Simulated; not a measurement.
`[CH3][GaH][O]CF` + HCl → `[CH3][GaH][Cl]` + `OCF`  (ligand exchange at a Ga–O bond)

Computed with an electronic-structure code on PBE0-D4/def2-TZVP structures; ΔE is electronic, products minus reactants. CCSD(T)/CBS adds triple-zeta CCSD(T) − MP2 to the extrapolated MP2 energy (def2 sets, frozen cores). This one scheme is used for every species. Functionals use def2-TZVPP. B3LYP here is the variant with VWN-RPA as its local correlation; programs differ in this. For Ga outer-core shells are correlated without core-valence functions, which leaves a few kJ/mol of doubt a bond. Scalar relativity is left out up to krypton. One conformer a species, not always the lowest.

CCSD(T)/CBS gives -0.60 eV.

Another level gave -0.59 eV. Which?
A. B3LYP/def2-TZVPP
B. CCSD/def2-TZVPP
C. PBE0/def2-TZVPP
D. HF/def2-TZVPP

B. CCSD/def2-TZVPP -0.59, B3LYP -0.66, PBE0 -0.71, HF/def2-TZVPP -0.77 eV.

Largest T1 diagnostic among the species: 0.013.

From PBE to PBE0 (25 % exact exchange), in def2-TZVPP and without D4, ΔE moves by −0.05 eV. In def2-TZVPP, CCSD(T) changes the Hartree–Fock value by +0.21 eV (the triples alone add +0.02 eV) and MP2 changes it by +0.19 eV.

CCSD(T)/CBS has its own doubt, a few kJ/mol and more with outer-core shells, so smaller differences from it don't rank the levels.

Wall times of runs on species here (2 to 11 atoms): PBE0-D4/def2-TZVPP single point (4 runs), 0.2 to 3.9 s each; CCSD(T)/def2-TZVPP single point (4 runs), 0.25 s to 5.2 min each. They ran on 2 to 4 threads of Arm Neoverse V1 (where recorded). Some hosts were shared, and the program was a development build.
